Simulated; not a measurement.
Relaxation of Au(CO)Me (C₂H₃AuO) with RKS PBE0-D4/def2-SVP.

```sh
$ dft run in.yaml --threads 4 --pin off --events-out ev --progress --plain --max-ram 3916MiB
```

```yaml
crystal:
  periodic: [false, false, false]
  atoms:
    - {symbol: Au, position_ang: [0.019040, 0.462180, 0.641760]}
    - {symbol: C, position_ang: [-0.009300, 0.318960, 2.537090]}
    - {symbol: O, position_ang: [-0.059910, -0.421750, 3.402760]}
    - {symbol: C, position_ang: [0.012860, -0.022470, -1.343040]}
    - {symbol: H, position_ang: [-0.991650, -0.139840, -1.739240]}
    - {symbol: H, position_ang: [0.537740, -0.947870, -1.560970]}
    - {symbol: H, position_ang: [0.491210, 0.750800, -1.938360]}
basis:
  gaussian: {orbitals: def2-SVP}
hamiltonian: {xc: pbe0, dispersion: d4}
scf: {omitted_lower_state_checks: [starts]}
output: {orbitals: {seedname: orbitals}}
relax: {f_tol: 0.02, max_steps: 100}
```

Hardware: 4 threads of Arm Neoverse V2 on a shared host. Wall time 14 s.

Positions (Å) and forces (eV/Å) at steps 1, 2, 3, 4, 5, 6, 7, 8, 9, 10, 11, 12 of 12:

```xyz
7
step=1 energy=-7855.4363 eV
Au    0.019    0.462    0.642    0.031    0.335   -1.092
C    -0.009    0.319    2.537   -0.075   -1.130    1.059
O    -0.060   -0.422    3.403    0.038    0.718    0.187
C     0.013   -0.022   -1.343    0.009    0.093   -0.029
H    -0.992   -0.140   -1.739   -0.609   -0.014   -0.036
H     0.538   -0.948   -1.561    0.323   -0.498    0.111
H     0.491    0.751   -1.938    0.282    0.497   -0.201
7
step=2 energy=-7855.5597 eV
Au    0.016    0.404    0.622    0.013    0.192   -0.430
C    -0.012    0.280    2.560   -0.078   -1.236    1.033
O    -0.058   -0.367    3.503    0.061    0.992   -0.608
C     0.014   -0.018   -1.385    0.006    0.073    0.006
H    -1.014   -0.127   -1.760   -0.100   -0.006   -0.002
H     0.551   -0.955   -1.583    0.055   -0.093    0.001
H     0.503    0.784   -1.957    0.043    0.077   -0.002
7
step=3 energy=-7855.0245 eV rejected
Au    0.017    0.465    0.579   -0.084   -1.455    0.628
C    -0.022    0.081    2.579    0.392    5.075  -12.109
O    -0.050   -0.247    3.582   -0.350   -4.252   11.854
C     0.014   -0.001   -1.406    0.022    0.352   -0.316
H    -1.023   -0.129   -1.771    0.175    0.090    0.010
H     0.554   -0.957   -1.571   -0.095    0.275    0.132
H     0.511    0.788   -1.992   -0.061   -0.084   -0.197
7
step=4 energy=-7855.6263 eV
Au    0.014    0.381    0.599   -0.014   -0.243    0.163
C    -0.016    0.206    2.558   -0.021   -0.282    0.407
O    -0.055   -0.302    3.575    0.025    0.374   -0.371
C     0.014   -0.010   -1.403    0.003    0.102   -0.109
H    -1.020   -0.121   -1.769    0.049    0.021   -0.029
H     0.554   -0.953   -1.593   -0.019    0.056   -0.025
H     0.508    0.799   -1.966   -0.023   -0.028   -0.036
7
step=5 energy=-7855.6613 eV
Au    0.010    0.292    0.612   -0.014   -0.059    0.116
C    -0.016    0.171    2.579   -0.021   -0.270    0.250
O    -0.052   -0.227    3.642    0.022    0.291   -0.317
C     0.013    0.002   -1.409    0.030   -0.180   -0.319
H    -1.013   -0.110   -1.806    0.076    0.066    0.093
H     0.551   -0.938   -1.643   -0.057    0.142    0.041
H     0.507    0.811   -1.974   -0.037    0.010    0.135
7
step=6 energy=-7855.7015 eV
Au    0.004    0.153    0.621    0.008   -0.073   -0.185
C    -0.019    0.104    2.578   -0.018   -0.047    0.141
O    -0.048   -0.087    3.694    0.012    0.074   -0.070
C     0.014   -0.012   -1.426    0.017   -0.005   -0.021
H    -1.013   -0.083   -1.824    0.039    0.019    0.037
H     0.555   -0.924   -1.733   -0.029    0.064    0.024
H     0.506    0.849   -1.912   -0.029   -0.032    0.075
7
step=7 energy=-7855.7140 eV
Au   -0.006    0.038    0.614   -0.004   -0.004    0.021
C    -0.025    0.052    2.576    0.001   -0.011    0.030
O    -0.037    0.025    3.707    0.000    0.014    0.005
C     0.014   -0.019   -1.429    0.001   -0.007   -0.045
H    -1.011   -0.062   -1.833    0.014    0.002    0.000
H     0.558   -0.908   -1.788   -0.006    0.010   -0.013
H     0.507    0.873   -1.847   -0.005   -0.004    0.003
7
step=8 energy=-7855.7133 eV rejected
Au   -0.007    0.015    0.615    0.016   -0.071   -0.011
C    -0.024    0.032    2.584   -0.018    0.075    0.216
O    -0.037    0.056    3.717    0.009   -0.034   -0.291
C     0.015   -0.021   -1.436   -0.016    0.049    0.157
H    -1.010   -0.058   -1.836   -0.029    0.005   -0.025
H     0.557   -0.904   -1.806    0.030   -0.030   -0.020
H     0.507    0.879   -1.838    0.007    0.006   -0.025
7
step=9 energy=-7855.7125 eV rejected
Au   -0.006    0.024    0.617    0.006   -0.016   -0.032
C    -0.025    0.044    2.582    0.003    0.006   -0.716
O    -0.037    0.041    3.708   -0.006    0.001    0.712
C     0.014   -0.021   -1.431   -0.005    0.012    0.052
H    -1.010   -0.059   -1.834   -0.014    0.000   -0.007
H     0.557   -0.905   -1.800    0.010   -0.013   -0.006
H     0.507    0.876   -1.841    0.006    0.009   -0.003
7
step=10 energy=-7855.7143 eV
Au   -0.006    0.032    0.615   -0.002   -0.006    0.000
C    -0.025    0.048    2.579    0.001   -0.005    0.000
O    -0.037    0.032    3.710    0.000    0.009    0.009
C     0.014   -0.019   -1.430    0.001   -0.003   -0.009
H    -1.011   -0.061   -1.834   -0.001    0.001    0.001
H     0.558   -0.906   -1.793    0.001   -0.001   -0.008
H     0.507    0.874   -1.847    0.001    0.004    0.007
7
step=11 energy=-7855.7144 eV
Au   -0.008   -0.003    0.615    0.004    0.033    0.016
C    -0.026    0.038    2.579   -0.003   -0.033    0.061
O    -0.035    0.063    3.711    0.001    0.010   -0.071
C     0.014   -0.023   -1.431    0.006   -0.005    0.001
H    -1.011   -0.055   -1.836    0.002   -0.002   -0.004
H     0.559   -0.902   -1.815   -0.005    0.008    0.004
H     0.507    0.881   -1.823   -0.004   -0.012   -0.007
7
step=12 energy=-7855.7147 eV
Au   -0.007    0.007    0.616    0.000    0.001    0.001
C    -0.026    0.037    2.579    0.000    0.000    0.000
O    -0.036    0.057    3.711    0.000   -0.001    0.000
C     0.014   -0.021   -1.430    0.000    0.001   -0.001
H    -1.010   -0.056   -1.835    0.000    0.000    0.000
H     0.558   -0.902   -1.808    0.000    0.000    0.001
H     0.507    0.879   -1.832    0.000    0.000    0.000
```

In the def2 sets Au takes a core potential; there is no spin–orbit coupling.
